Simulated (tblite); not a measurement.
Species: C8H7N (charge +1 and doublet state).
Cartesian coordinates in Å at the GFN2-xTB level; atoms count from 1:
```xyz
16
C8H7N angstrom
C      3.591   -0.694   -0.196
C      2.431   -0.374   -0.118
C      1.080    0.013   -0.027
C      0.772    1.386    0.169
C     -0.554    1.803    0.261
C     -1.574    0.889    0.165
C     -1.282   -0.500   -0.033
N     -2.282   -1.376   -0.127
C      0.061   -0.915   -0.126
H      4.603   -0.975   -0.263
H      1.580    2.098    0.243
H     -0.776    2.849    0.409
H     -2.606    1.199    0.237
H     -3.245   -1.076   -0.061
H     -2.098   -2.359   -0.267
H      0.292   -1.959   -0.277
```

Computed with GFN2-xTB (tblite): harmonic, unscaled wavenumbers at the GFN2-xTB geometry, gas phase. This tight-binding method is rough: wavenumbers can miss measured ones by several per cent, in bad cases by 10 to 20. One conformer, not necessarily the lowest. Open shells enter through the occupations alone, without spin polarisation, and single modes of such species can be off by tens of per cent.

Harmonic wavenumbers (cm⁻¹): 117.1, 127.7, 170.6, 302.2, 354.7, 367.3, 430.8, 479.8, 497.7, 505.0, 528.3, 560.4, 600.5, 672.7, 686.8, 711.5, 769.4, 839.8, 876.4, 923.9, 930.8, 966.2, 990.1, 1114.6, 1156.5, 1180.0, 1237.8, 1312.7, 1344.3, 1399.0, 1412.6, 1479.9, 1498.3, 1545.3, 2207.9, 3093.6, 3100.6, 3103.7, 3112.1, 3363.9, 3409.8, 3468.4.

A = 3442, B = 1214, C = 897.3 MHz; mass 117.058 u (most abundant isotopes); point group Cs, symmetry number 1; spin multiplicity 2.

Question: Zero-point energy?

Answer: ½Σν̃ = 26475 cm⁻¹ = 316.72 kJ/mol.

Question: Entropy at 350 K, 1 bar (ideal gas, RRHO, classical rotation)?

Answer: Translation 171.59, rotation 122.67, vibration 98.73, spin (R ln 2) 5.76: S = 398.7 J/(mol K).

Question: And Cp and H(350 K) − H(0)?

Answer: Cp = 165.75 J/(mol K), of which vibrations give 132.49 (their classical limit is 42 R = 349.2); H(350 K) − H(0) = 32.40 kJ/mol without the zero-point energy, 20.76 from vibrations.

Question: Blend soft modes into free rotors: weight 1/[1 + (100 cm⁻¹/ν̃)⁴] for the oscillator and the rest for a rotor with moment μB/(μ + B), μ = h/(8π²ν), B = 10⁻⁴⁴ kg m². What vibrational entropy results?

Answer: 97.21 J/(mol K) in place of 98.73, which changes −T·S at 350 K by +0.53 kJ/mol.

Question: How do the functions run with temperature in this model?

Answer: 
```
 T (K)  S (J/(mol K))  Cp (J/(mol K))  H − H(0) (kJ/mol)  G − H(0) (kJ/mol)  ln q(vib)
    50          238.0            41.4               1.77             -10.13       0.07
   100          271.8            58.3               4.25             -22.92       0.50
298.15          373.8           145.2              24.33             -87.13       3.71
373.15          409.6           174.3              36.34            -116.52       5.22
   500          466.4           213.7              61.07            -172.14       7.90
   750          563.5           264.3             121.39            -301.27      13.18
  1000          644.2           295.7             191.67            -452.53      18.14
```

q(vib) and H(0) count from the zero-point level.

Question: Which modes carry the vibrational entropy at 350 K?

Answer: 117.1 cm⁻¹: 14.47; 127.7 cm⁻¹: 13.77; 170.6 cm⁻¹: 11.43; 302.2 cm⁻¹: 7.03; 354.7 cm⁻¹: 5.88; 367.3 cm⁻¹: 5.64 J/(mol K); the other 36 give 40.52 together.

Hindered rotation and anharmonicity are outside this model. Other conformers, if any are populated, would add a mixing term that is left out.

On an Arm Neoverse V2 with one thread (shared host), this took 0.48 s. This covers the Hessian and the dipole derivatives.
